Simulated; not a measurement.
The numbers below are computed, except where a source is named.
Er2+, 66 electrons, occupied as [Xe] 4f12.

Code: a radial shooting solver on a logarithmic mesh with Libxc functionals. Model: Dirac Kohn-Sham, LDA (Slater exchange, Perdew-Wang correlation), spin-unpolarised, spherical densities, point nucleus; open shells fill j = l - 1/2 first.

Energy parts (Ry):
| part | energy |
|---|---|
| total | -26181.5643 |
| kinetic | 28896.5253 |
| electron-nucleus | -64734.2549 |
| Hartree | 10197.4037 |
| exchange-correlation | -541.2385 |

Orbitals (lengths in bohr, moments of r in powers of bohr; r(max) is where P^2 peaks):
orbital,occ.,eigenvalue (Ry),<1/r>,<r>,<r^2>,r(max),small-component weight
1s1/2,2,-4209.396,77.53,0.02038,0.0005685,0.01287,6.47e-02
2s1/2,2,-707.7112,18.64,0.08594,0.008785,0.07346,1.44e-02
2p1/2,2,-674.3364,18.62,0.07149,0.006333,0.05513,1.45e-02
2p3/2,4,-607.0194,16.15,0.07877,0.007552,0.06136,1.33e-02
3s1/2,2,-159.3289,6.819,0.2251,0.05805,0.2076,4.65e-03
3p1/2,2,-144.6592,6.738,0.2148,0.05369,0.1951,4.60e-03
3p3/2,4,-130.5256,6.106,0.2285,0.06055,0.2081,4.26e-03
3d3/2,4,-105.3591,5.994,0.2013,0.04767,0.1641,4.15e-03
3d5/2,6,-102.2674,5.839,0.2056,0.04957,0.1678,4.05e-03
4s1/2,2,-32.22524,2.857,0.5084,0.2922,0.4744,1.50e-03
4p1/2,2,-26.36625,2.748,0.5173,0.3050,0.4764,1.42e-03
4p3/2,4,-23.17230,2.527,0.5491,0.3434,0.5044,1.29e-03
4d3/2,4,-13.51545,2.306,0.5778,0.3881,0.5069,1.11e-03
4d5/2,6,-12.93532,2.252,0.5891,0.4033,0.5159,1.07e-03
5s1/2,2,-4.88505,1.067,1.252,1.768,1.113,3.03e-04
5p1/2,2,-3.29869,0.9352,1.412,2.268,1.215,2.37e-04
5p3/2,4,-2.89786,0.8574,1.521,2.632,1.304,2.05e-04
4f5/2,6,-1.34363,1.664,0.8102,0.8922,0.5060,6.40e-04
4f7/2,6,-1.26367,1.634,0.8294,0.9419,0.5115,6.23e-04

The highest occupied level is 4f7/2 at -17.193 eV. For comparison, the ionisation energy in NIST's Atomic Spectra Database is 22.70 eV (semi-empirical). In exact Kohn-Sham theory the highest level is minus the ionisation energy, but local and semilocal functionals leave it too shallow, through self-interaction and a potential that decays too fast; potentials with the right tail come closer.

Run on one thread of a shared host, so times are rough (AMD EPYC 7R43 64-Core Processor): 0.16 s of CPU time, 0.16 s wall, 17 iterations on 2541 mesh points.

Beside tabulated values, note that spin-unpolarised runs miss the spin-polarisation part of the exchange energy of open shells.
